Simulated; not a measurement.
Problem. The francium ion Fr4+, [Hg] 6p3. Calculated with a radial shooting solver on a logarithmic mesh with Libxc functionals: non-relativistic Kohn-Sham, exchange-only B88, spin-polarised, spherical densities, point nucleus. Every spin shell is full or empty, so the densities are truly spherical. Functionals are evaluated on that one density, not self-consistently. Rank these orbital-free kinetic functionals by their error against the exact value of the orbitals, and give that value: Thomas-Fermi, von Weizsacker, TF + vW, TF + vW/9, LC94, revAPBEK, Perdew 92, Thakkar, Pearson, PG1, DePristo-Kress, Ernzerhof.

Solution. Exact: 22472.5 hartree. From best to worst, with 100 (|E| - |E exact|)/|E exact| (equal figures are ties): LC94 +0.04, DePristo-Kress -0.19, revAPBEK +0.19, Ernzerhof -0.45, Perdew 92 -0.65, TF + vW/9 -0.65, Thakkar -0.79, Pearson -0.80, Thomas-Fermi -4.48, PG1 +12.02, TF + vW +29.94, von Weizsacker -65.58.

Time and hardware: the run behind this took 0.32 s (wall time) on one thread (processor not recorded).
